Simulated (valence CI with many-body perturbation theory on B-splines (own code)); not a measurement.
**At⁷⁸⁺: what the settings do**

Calculated by valence CI with perturbative core correlation (CI+MBPT): five valence electrons over a frozen Dirac-Fock core [He], a basis of 6 s, 6 p, 5 d, 3 f, 1 g functions for each j, with the one-electron correlation potential Σ1 (screened to all orders), the two-electron term Σ2, the three-electron term Σ3, Breit, model QED; selected single and double excitations, second order for the rest, scaled by the run's own slope (own B-spline code, finite nucleus).

No measured spectrum was set against this ion. As an estimate, large intervals hold to a few tenths of a per cent, small ones and those within an open d or f shell to about a per cent. Among the levels kept, up to 1800 cm⁻¹ of a level comes from second order outside the variational space, and about a tenth of that is noise between levels of different J, which matters for small intervals.

The reference run has the lowest level (2s^2 2p1/2^2 2p3/2) J=3/2 and an ionisation energy of 22425.4 eV. Its largest variational space holds 10000 state functions.

Levels are named by their leading jj configuration (3d3/2^4 stands for four electrons in 3d with j = 3/2), which in mixed levels can hold well under half, so a name can repeat and another be missing. Letters in brackets count levels of one name in rising energy.

Changed runs:
A. Breit term on → off; QED terms on → off
B. averaging of valence orbitals over low configurations on → off
C. hole-hole ladder in Σ2 on → off; highest l in the core sums 6 → 4
D. cutoff of virtual states (hartree) 14450 → 1148.17 (bad on purpose)

Excitation energies of the reference run in Ry, and shifts in cm⁻¹:

| Level | Reference | A | B | C | D |
| --- | --- | --- | --- | --- | --- |
| (2s^2 2p1/2 2p3/2^2) J=3/2 | 196.80 | +255583 | -5.8 | -56 | -5510 |
| (2s^2 2p1/2 2p3/2^2) J=5/2 | 198.46 | +381650 | -31 | -56 | -5379 |
| (2s^2 2p1/2 2p3/2^2) J=1/2 | 203.41 | +220530 | +29 | +34 | -4699 |
| (2s 2p1/2^2 2p3/2^2) J=5/2 | 228.83 | +345207 | +154 | -271 | -3052 |
| (2s 2p1/2^2 2p3/2^2) J=1/2 | 238.37 | +213032 | +205 | -179 | -2105 |
| (2s 2p1/2^2 2p3/2^2) J=3/2 | 238.46 | +293633 | +160 | -271 | -2541 |
| (2s^2 2p3/2^3) J=3/2 | 400.81 | +507437 | +13 | -20 | -9698 |
| (2s 2p1/2 2p3/2^3) J=3/2 [a] | 428.24 | +524513 | +149 | -284 | -7584 |
| (2s 2p1/2 2p3/2^3) J=5/2 | 431.44 | +659449 | +141 | -284 | -7736 |
| (2s 2p1/2 2p3/2^3) J=1/2 | 437.70 | +519263 | +163 | -283 | -7492 |
| (2s 2p1/2 2p3/2^3) J=3/2 [b] | 438.11 | +590040 | +142 | -284 | -7249 |
| (2p1/2^2 2p3/2^3) J=3/2 | 473.44 | +555777 | +282 | -213 | -4734 |
| Ionisation energy (eV) | 22425.4 | +25.3 | -0.003 | +0.0023 | -0.9 |

Time and hardware: 4 timed runs behind this took 11 to 12 s of wall time each, on one thread of Arm Neoverse V1. The hosts were shared with other jobs, which can slow a run.
